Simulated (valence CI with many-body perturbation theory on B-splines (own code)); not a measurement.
**Pa⁹⁺: key properties**

Level of theory: relativistic CI+MBPT: four valence electrons over a frozen Dirac-Fock core [Xe] 4f14 5d10, a basis of 7 s, 7 p, 7 d, 7 f, 4 g, 2 h functions for each j, with the one-electron correlation potential Σ1, the two-electron term Σ2, the three-electron term Σ3, Breit, model QED; selected CI, second order for the rest, scaled by the run's own slope (own B-spline code, finite nucleus).

No measured spectrum was set against this ion. As an estimate, levels hold to about 250 cm⁻¹ or 0.2 % of their energy and the worst to 1 %, as in measured heavy ions of charge 2 to 7; those with d or f electrons hold less well. Among the levels kept, up to 350 cm⁻¹ of a level comes from second order outside the variational space, and about a tenth of that is noise between levels of different J, which matters for small intervals. Excitations out of the core, of the other parity, are not computed and may begin above about 64.2 eV (a cautious bound); beyond it only levels of the ground parity were kept, without lifetimes.

Levels are named by their leading jj configuration (3d3/2^4 stands for four electrons in 3d with j = 3/2), which in mixed levels can hold well under half, so a name can repeat and another be missing.

Rates and lifetimes use the calculated energies. Strong lines usually hold to 10 to 20 %, long lifetimes can be off by a factor of two.

(1) What is the ground level?

(2) Where does the other parity begin?

(3) What is the ionisation energy?

(4) Name the longest-lived excited levels whose lifetime is computed, and their main decay.

(5) Among levels below 64.167 eV, which E1 lines absorb most strongly from the ground level?

Answers

(1) (6s^2 6p1/2^2) J=0, composition 73 % 6s2 6p2 3P + 26 % 6s2 6p2 1S.

(2) At (6s 6p1/2^2 6p3/2) J=2, 30.128 eV.

(3) 138.37 eV; NIST lists 137 ± 2.2 eV (theoretical).

(4) (5f7/2 6s^2 6p1/2) J=3 at 21.315 eV lives 2.27 ms, mostly by E2 to (6s^2 6p1/2 6p3/2) J=1; (6s^2 6p1/2 6p3/2) J=2 at 11.529 eV lives 1.65 ms, mostly by E2 to (6s^2 6p1/2^2) J=0; (5f7/2^2 6s^2) J=6 at 42.879 eV lives 292 μs, mostly by E2 to (5f7/2 6s^2 6p1/2) J=4. The lifetime of (5f5/2 6s^2 6p1/2) J=3 is too uncertain to give, and may be longer. The lifetime of (5f7/2 6s^2 6p1/2) J=4 is too uncertain to give, and may be longer.

(5) to (6s^2 6p1/2 6d3/2) J=1 at 29.60 nm, f = 2.79; to (6s 6p1/2^2 6p3/2) J=1 at 37.49 nm, f = 0.688; to (6s^2 6p1/2 7s) J=1 at 23.00 nm, f = 0.178.

Timing: the calculation behind this took 5.3 min of wall time on one thread of Intel Xeon at 2.3 GHz. The host was shared with other jobs, which can slow a run.
